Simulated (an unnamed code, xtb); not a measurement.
One start relaxed at several levels (xtb for GFN2-xTB, else the unnamed code in def2-TZVP; the unnamed code runs unrestricted): C3H9Si (intended: SMILES [CH2][SiH](C)C), torsions set: C3-Si2-C4-H11 = 120 deg, C4-Si2-C3-H8 = -60 deg.

```xyz
13

C     -1.6812     0.4096     0.8377
Si    -0.3689    -0.3476    -0.2164
C      1.0385    -1.0342     0.8823
C      0.4176     0.9612    -1.3641
H     -2.6755     0.0059     0.9099
H     -1.5078     1.2752     1.4535
H     -0.9346    -1.4398    -1.0250
H      1.8188    -1.4885     0.2794
H      0.6651    -1.7886     1.5673
H      1.4925    -0.2451     1.4750
H      0.2909     0.6951    -2.4104
H      1.4815     1.0605    -1.1726
H     -0.0367     1.9365    -1.2172
```
Charge 0, spin multiplicity 2.

Bonds are judged by distance (1.2 times the sum of covalent radii, 1.32 for bridging hydrogen, 1.5 where pieces are held stiffly; atoms across a flat four-ring of two O, N, S or halogen bridges, and doubly bridged s-block atoms, are not joined).

The multiplicity alone is fixed; the levels may sit in different spatial states.

```
level     first stationary point  lowering from it (kcal/mol)  final structure  point group  C–Si bonds (Å)   C–H bonds (Å)  Si–H bonds (Å)  lowest mode (cm⁻¹)  rough cost (core-s, shared machine)
--------  ----------------------  ---------------------------  ---------------  -----------  --------------  --------------  --------------  ------------------  -----------------------------------
GFN2-xTB                 minimum                          0.0       same bonds           Cs  1.848 to 1.904  1.076 to 1.086           1.480                  64                                    -
PBE                      minimum                          0.0       same bonds           Cs  1.852 to 1.886  1.094 to 1.100           1.509                  64                                  900
PBE0                     minimum                          0.0       same bonds           Cs               …               …               …                  61                                 1000
```

### Question
Estimate the withheld PBE0 entries.

### Answer

- PBE0, C–Si bonds (Å): 1.847 to 1.874
- PBE0, C–H bonds (Å): 1.086 to 1.093
- PBE0, Si–H bonds (Å): 1.498

GFN2-xTB: This xTB method has no spin polarisation; the multiplicity only sets the occupations.
PBE, PBE0: At the end point <S²> = 0.75.
